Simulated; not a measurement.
Ionisation ladder of chlorine, from Cl III to Cl VIII. Each ion is in the ground configuration listed by NIST, and IE = E(next ion) - E(this ion). All-electron calculation, scalar-relativistic Kohn-Sham, PBEsol, spin-polarised, spherical densities, finite nucleus; open shells are filled with parallel spins first; Fermi nuclear charge, rms radius 3.3654 fm. Program: a radial shooting solver on a logarithmic mesh with Libxc functionals.

| species | configuration | IE, Delta-SCF (eV) | <r> HOMO (bohr) | IE, NIST (eV) | kind | error (eV) |
|---|---|---|---|---|---|---|
| Cl III | [Ne] 3s2 3p3 | 39.566 | 1.59 | 39.8 | semi-emp. | -0.234 |
| Cl IV | [Ne] 3s2 3p2 | 53.238 | 1.51 | 53.2 | semi-emp. | -0.002 |
| Cl V | [Ne] 3s2 3p1 | 67.496 | 1.44 | 67.7 | semi-emp. | -0.184 |
| Cl VI | [Ne] 3s2 | 96.581 | 1.31 | 96.94 | semi-emp. | -0.359 |
| Cl VII | [Ne] 3s1 | 114.66 | 1.27 | 114.20 | exp. | +0.5 |
| Cl VIII | [Ne] | 348.60 | 0.400 | 348.31 | exp. | +0.3 |

Reference values: NIST Atomic Spectra Database (exp. = measured, semi-emp. = semi-empirical, theory = theoretical value adopted there). Errors are taken from the NIST values before rounding. The ionisation energy per charge of the ion left behind rises most, in proportion, at Cl VIII ([Ne]), from 16.379 to 43.575 eV. Against the entries that are not theoretical the mean signed error is -0.1 % and the largest -0.6 %. Open shells are spherical and high-spin; term and fine-structure splittings are not resolved.

Cost: 7 timed runs behind this took 0.08 to 4.1 s of wall time each (median 0.1 s), on one thread (processor not recorded).
